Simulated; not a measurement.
The oganesson ion Og0.75+, configuration [Rn] 5f14 6d10 7s2 7p5.25 (fractional occupations, a model configuration). All-electron calculation, Dirac Kohn-Sham, PBE, spin-unpolarised, spherical densities, finite nucleus; open shells are shared between the two j in proportion to 2j + 1; Fermi nuclear charge, rms radius 6.14 fm (estimated from 0.836 A^(1/3) + 0.57 fm). Program: a radial shooting solver on a logarithmic mesh with Libxc functionals.

Spin-orbit splittings of the eigenvalues, e(l+1/2) - e(l-1/2), with zeta = 2 splitting/(2l+1) and mean radii in bohr:

\begin{tabular}{lrrrrr}
shell & occ. & splitting (eV) & zeta (eV) & <r> j=l-1/2 & <r> j=l+1/2 \\ \hline
2p & 6 & 14770 & 9850 & 0.02738 & 0.04195 \\
3p & 6 & 3606 & 2404 & 0.08867 & 0.1147 \\
3d & 10 & 569.7 & 227.9 & 0.09740 & 0.1042 \\
4p & 6 & 1046 & 697.3 & 0.2025 & 0.2492 \\
4d & 10 & 157.8 & 63.13 & 0.2400 & 0.2518 \\
4f & 14 & 47.23 & 13.49 & 0.2306 & 0.2361 \\
5p & 6 & 311.2 & 207.5 & 0.4112 & 0.4998 \\
5d & 10 & 42.11 & 16.84 & 0.5221 & 0.5467 \\
5f & 14 & 9.791 & 2.798 & 0.6061 & 0.6202 \\
6p & 6 & 74.40 & 49.60 & 0.8451 & 1.055 \\
6d & 10 & 6.971 & 2.788 & 1.260 & 1.340 \\
7p & 5.25 & 9.783 & 6.522 & 2.057 & 2.807 \\
\end{tabular}

The calculation behind this took 0.23 s (wall time) on one thread (processor not recorded).
